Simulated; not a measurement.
FGeH$_{9}$Si$_{3}$ (`[F][Ge]([SiH3])([SiH3])[SiH3]`). The species carries charge 0 and has multiplicity 1.

```xyz
14

F     0.742    0.954    1.942
Ge    0.168    0.217    0.441
Si   -1.655   -1.193    1.076
Si    2.033   -0.999   -0.431
Si   -0.496    2.040   -0.955
H    -1.192   -2.237    2.026
H    -2.181   -1.847   -0.154
H    -2.735   -0.388    1.702
H     2.459   -2.048    0.531
H     1.608   -1.643   -1.703
H     3.166   -0.078   -0.703
H    -1.595    2.807   -0.314
H    -0.979    1.478   -2.246
H     0.659    2.938   -1.213
```

(1) What are the harmonic wavenumbers in cm⁻¹ at PBE0-D4/def2-TZVP (finite differences of forces, unscaled)? (Estimate.)

(2) Is this a minimum?

(3) Give the ideal-gas thermochemistry at 298.15 K and 1 bar (rigid rotor, harmonic oscillator; point group C3v, symmetry number 3).

Answers

(1) The calculation gave: 69, 72, 72, 86, 86, 86, 145, 145, 303, 360, 361, 453, 487, 487, 529, 537, 537, 653, 845, 845, 890, 928, 933, 933, 935, 935, 940, 2214, 2214, 2219, 2231, 2231, 2234, 2237, 2239, 2239.

(2) Yes, all 36 modes are real.

(3) Zero-point energy 201.6 kJ/mol; H(298) − E = 235.2 kJ/mol; entropy 448.5 J/(mol·K), of which translation 174.0, rotation 114.5, vibration 160.0; G(298) − E = 101.5 kJ/mol. Modes under 100 cm⁻¹ are hindered rotations or soft bends, so the harmonic entropy is rough.

Wall-clock times of runs on this molecule (14 atoms): PBE0-D4/def2-TZVP relaxation, 18 s; PBE0-D4/def2-TZVP vibrational analysis, 2.3 min. They ran on 4 threads of AMD EPYC 9R45. The hosts were shared with other jobs. The program was a development build.
